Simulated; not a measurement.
All-electron atom: the americium ion Am25+ in [Xe] 4f14 5d2.

Calculated with a radial shooting solver on a logarithmic mesh with Libxc functionals: non-relativistic Kohn-Sham, TPSS, spin-polarised, spherical densities, point nucleus; open shells are filled with parallel spins first (spin-orbit coupling, left out, can overturn this in heavy ions); meta-GGA in the generalised Kohn-Sham scheme; relativity is left out, which matters for an element this heavy.

Energy parts (hartree):
total: -27460.5013
kinetic: 27456.1872
electron-nucleus: -63499.4525
Hartree: 9015.8057
exchange-correlation: -433.0416

Orbitals (lengths in bohr, moments of r in powers of bohr):
orbital,occ.,eigenvalue (hartree),<1/r>
1s up,1,-3971.573,94.46
1s down,1,-3971.574,94.46
2s up,1,-712.3930,22.43
2s down,1,-712.3673,22.43
2p up,3,-690.5942,22.47
2p down,3,-690.5750,22.47
3s up,1,-198.3526,8.868
3s down,1,-198.3436,8.868
3p up,3,-187.6620,8.831
3p down,3,-187.6526,8.832
3d up,5,-167.7946,8.785
3d down,5,-167.7767,8.784
4s up,1,-67.24007,4.065
4s down,1,-67.22879,4.065
4p up,3,-62.23084,3.992
4p down,3,-62.21616,3.991
4d up,5,-52.91597,3.851
4d down,5,-52.89371,3.851
4f up,7,-40.01468,3.639
4f down,7,-39.98882,3.640
5s up,1,-30.25365,2.043
5s down,1,-30.11313,2.046
5p up,3,-28.11779,1.980
5p down,3,-27.97663,1.982
5d up,2,-24.26729,1.855
5d down,0,-24.12814,1.855
6s up,0,-17.16961,1.211
6s down,0,-17.11239,1.208
6p up,0,-16.16599,1.172
6p down,0,-16.11096,1.171

The highest occupied level is 5d up at -660.35 eV. Spin moment in Bohr magnetons: 2. Virial ratio -V/T = 2.00016. For comparison, the ionisation energy in NIST's Atomic Spectra Database is 680 eV (theoretical). In exact Kohn-Sham theory the highest level is minus the ionisation energy; the functional's error, spin-orbit coupling or QED terms that a run lacks, the filling of open shells and the uncertainty of a tabulated value can all part the two. Summed over all electrons, <r^2> = 9.887 bohr^2, which gives a Langevin (diamagnetic) susceptibility term of -7.83 x 10^-6 cm^3/mol. The density falls to 0.001 e/bohr^3 at r = 1.60 bohr.

Time and hardware: the run behind this took 0.24 s on one thread (processor not recorded).
